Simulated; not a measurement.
`O[SiH]([SiH3])O[SiH3]` + H₂ → `[SiH3]O[SiH2][SiH3]` + H₂O at 700 K and 1 bar (hydrogenolysis of the Si–O bond).

Calculated with an electronic-structure code (gas phase, PBE0-D4/def2-TZVP geometries, no zero-point term in ΔE). CCSD(T)/CBS is the MP2 limit (def2-TZVPP, def2-QZVPP) plus CCSD(T) − MP2 in def2-TZVPP, frozen cores. This one scheme is used for every species. One conformer a species, not always the lowest.

```json
{"species": "`O[SiH]([SiH3])O[SiH3]`", "CCSD(T)/CBS energy (Eh)": "-1022.52413", "H − E (kJ/mol)": "310.3", "S (J/(mol·K))": "578.9"}
{"species": "H₂", "CCSD(T)/CBS energy (Eh)": "-1.17544", "H − E (kJ/mol)": "46.8", "S (J/(mol·K))": "155.3"}
{"species": "`[SiH3]O[SiH2][SiH3]`", "CCSD(T)/CBS energy (Eh)": "-947.28799", "H − E (kJ/mol)": "281.5", "S (J/(mol·K))": "535.7"}
{"species": "H₂O", "CCSD(T)/CBS energy (Eh)": "-76.37941", "H − E (kJ/mol)": "80.5", "S (J/(mol·K))": "218.4"}
```

H − E and S are ideal-gas, rigid-rotor, harmonic terms from PBE0-D4/def2-TZVP, for one conformer and one mirror image of each species. The MP2-based limit puts H₂ 0.8 mEh under its directly extrapolated value; such offsets cancel only in part. 1 Eh = 2625.50 kJ/mol, R = 8.31446 J/(mol·K).

Problem. By hand: ΔE, ΔH, ΔS and ΔG.

Solution. ΔE = (-947.28799) + (-76.37941) − (-1022.52413) − (-1.17544) = 0.03217 Eh = 84.5 kJ/mol. Δ(H − E) = 281.5 + 80.5 − 310.3 − 46.8 = 4.9, so ΔH = 89.4 kJ/mol. ΔS = 535.7 + 218.4 − 578.9 − 155.3 = 19.9 J/(mol·K). ΔG = 89.4 − 700 × (19.9)/1000 = 75.5 kJ/mol.

Problem. By hand: the equilibrium constant, and the temperature at which ΔG would vanish if ΔH and ΔS stayed fixed.

Solution. log₁₀ K = −ΔG/(RT ln 10) = -5.6. ΔG = 0 at ΔH/ΔS = 4492 K, far beyond where these terms or the molecules hold.

ΔH outweighs TΔS. A doubt of 5 kJ/mol in ΔE shifts log₁₀ K by 0.4 here. Other conformers and mirror images would add mixing entropy, several J/(mol·K) or more a flexible species. Modes under 60 cm⁻¹, often nearly free rotors, make the harmonic entropy too high. These are equilibria of isolated gas molecules and say nothing of rates. Largest T1 diagnostic: 0.013 (customary marks: 0.02 for closed shells, 0.045 for open ones).

Wall-clock times of runs on species here (2 to 13 atoms): CCSD(T)/def2-QZVPP single point (2 runs), 0.15 to 1.4 s each on 2 threads; CCSD(T)/def2-TZVPP single point (4 runs), 0.1 to 74 s each on 2 to 4 threads, plus one NVIDIA H100 GPU for one of the runs; MP2/def2-QZVPP single point (2 runs), 7.5 to 19 s each on 2 to 4 threads, plus one NVIDIA H100 GPU for one of the runs; PBE0-D4/def2-TZVP vibrational analysis (4 runs), 0.15 s to 2.3 min each on 2 to 4 threads, plus one NVIDIA H100 GPU for one of the runs. The processor wasn't recorded. Some GPUs were shared with other jobs. The program was a development build.
